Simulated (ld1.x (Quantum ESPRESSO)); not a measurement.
## Pseudopotential generation for bismuth (Bi): TM, LDA (PZ), scalar-relativistic.

The input file (ld1.x (Quantum ESPRESSO) 7.5):

```
&input
   title='Bi', zed=83., rel=1, dft='PZ', iswitch=3,
   config='[Xe] 4f14 5d10 6s2 6p1',
   nld=3, rlderiv=2.20, eminld=-15.0, emaxld=5.0, deld=0.04
 /
 &inputp
   pseudotype=2, tm=.true., lloc=0,
   nlcc=.false.,
   file_pseudopw='Bi.UPF', file_wfcaegen='ae.wfc', file_wfcncgen='nc.wfc', file_beta='beta', file_chi='chi'
 /
3
5P  2  1   6.00   0.00  1.65  1.65  0.0
5D  3  2  10.00   0.00  2.00  2.00  0.0
5S  1  0   2.00   0.00  1.55  1.55  0.0
 &test
   configts(1)='5s2 5p6 5d10 6s2 6p1'
 /
```

Command:

```bash
ld1.x < Bi.in > Bi.out
```

Output (shortened: banner, matrices, multipoles, cross overlaps and the repeated all-electron block are left out):

```
[... start of the log left out ...]
     ------------------------ End of All-electron run ------------------------

     --------------------- Generating NC pseudopotential ---------------------

      Generating local pot.: lloc=0, matching radius rcloc =   1.5500

      Wfc   5P  rcut= 1.659  Using Troullier-Martins method

      Wfc   5D  rcut= 1.976  Using Troullier-Martins method

       Warning: n=2, l=0 expected 1 nodes, found 2
       Setting wfc to zero for this iteration
       (This warning will only be printed once per wavefunction)

     ------------------- End of pseudopotential generation -------------------

     Computing logarithmic derivative in   2.19774

       Warning: n=2, l=1 expected 0 nodes, found 1
       Setting wfc to zero for this iteration
       (This warning will only be printed once per wavefunction)

       Warning: n=3, l=2 expected 0 nodes, found 1
       Setting wfc to zero for this iteration
       (This warning will only be printed once per wavefunction)

       Warning: n=3, l=1 expected 1 nodes, found 2
       Setting wfc to zero for this iteration
       (This warning will only be printed once per wavefunction)

 %%%%%%%%%%%%%%%%%%%%%%%%%%%%%%%%%%%%%%%%%%%%%%%%%%%%%%%%%%%%%%%%%%%%%%%%%%%%%%
     Error in routine run_pseudo (1):
     Errors in PS-KS equation
 %%%%%%%%%%%%%%%%%%%%%%%%%%%%%%%%%%%%%%%%%%%%%%%%%%%%%%%%%%%%%%%%%%%%%%%%%%%%%%

     stopping ...
```

The run stopped because the pseudo-atom solver did not find the valence states with the expected number of nodes, which is the usual sign of a ghost state.

The run took about 0.54 s on one core of a shared server CPU.
